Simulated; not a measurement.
Start from `B[CH2][GeH2][NH2]` and change one atom or group to get `B[CH2][GeH3]`.

PBE0-D4/def2-TZVP geometries, multiplicity 1. Each molecule was computed in one conformer, which needn't be the lowest.

Scalar relativity is left out up to krypton.

| property | `B[CH2][GeH2][NH2]` |
| --- | --- |
| HOMO energy (PBE0/def2-TZVPP) / eV | -7.46 |
| LUMO energy (ωB97M-V/def2-TZVPP) / eV | 0.98 |
| HOMO–LUMO gap (ωB97M-V/def2-TZVPP) / eV | 10.76 |
| HOMO energy (ωB97M-V/def2-TZVPP) / eV | -9.78 |
| HOMO–LUMO gap (PBE/def2-TZVPP) / eV | 4.21 |
| HOMO–LUMO gap (PBE0/def2-TZVPP) / eV | 6.56 |

**Question.** What does the change do to each property? (Best estimate.)

**Answer.** The calculation gave: 
```
                               property  `B[CH2][GeH3]`  shift
     HOMO energy (PBE0/def2-TZVPP) / eV           -8.80  -1.34
  LUMO energy (ωB97M-V/def2-TZVPP) / eV            0.60  -0.38
HOMO–LUMO gap (ωB97M-V/def2-TZVPP) / eV           11.60   0.84
  HOMO energy (ωB97M-V/def2-TZVPP) / eV          -10.99  -1.21
    HOMO–LUMO gap (PBE/def2-TZVPP) / eV            5.36   1.15
   HOMO–LUMO gap (PBE0/def2-TZVPP) / eV            7.54   0.98
```

With PBE0 the HOMO falls by 1.34 eV and the LUMO falls by 0.36 eV, so the gap widens by about 0.98 eV. PBE moves the HOMO by -1.51 eV and ωB97M-V by -1.21 eV.

Positive LUMOs are unbound, so they and the gaps depend on the basis.

Wall times of runs on species here (10 to 12 atoms): PBE0-D4/def2-TZVPP single point (2 runs), 2.7 to 3.2 s each on 2 to 4 threads; B97M-V/def2-TZVPP single point, 10 s on 2 threads; PBE0-D4/def2-TZVP relaxation (2 runs), 19 to 25 s each on 2 to 4 threads; PBE0-D4/def2-TZVP vibrational analysis, 1.7 min on 2 threads. They ran on Arm Neoverse V1 or Arm Neoverse V2. The hosts were shared, so the times are rough. The program was a development build.
